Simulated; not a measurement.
Q: The lawrencium ion Lr+, configuration [Rn] 5f14 7s2. All-electron calculation, scalar-relativistic Kohn-Sham, PBE, spin-unpolarised, spherical densities, point nucleus; hard spherical wall at 6 bohr. Program: a radial shooting solver on a logarithmic mesh with Libxc functionals. Some entries of the table are withheld. Estimate them.

orbital  occ.  eigenvalue (hartree)  <r> (bohr)
1s          2             -5672.560     0.01138
2s          2             -1110.094     0.04776
2p          6             -875.8808     0.04634
3s          2             -290.1180      0.1238
3p          6             -226.8183      0.1312
3d         10             -182.0519      0.1202
4s          2             -78.76075      0.2653
4p          6             -58.23201      0.2917
4d         10             -41.16780      0.3012
4f         14             -24.24842      0.2897
5s          2             -18.62914      0.5343
5p          6             -11.99967      0.6104
5d         10              -6.07260      0.7020
6s          2              -2.87855       1.170
6p          6              -1.36005       1.504
5f         14              -0.69710      0.9902
7s          2                   (1)       2.969
6d          0              -0.26571       2.481
7p          0              -0.12919       3.483
6f          0               0.22346         (2)

A: 
(1) 7s eigenvalue (hartree): -0.39028
(2) 6f <r> (bohr): 3.721

Time and hardware: the run behind this took 0.24 s on one thread (processor not recorded).
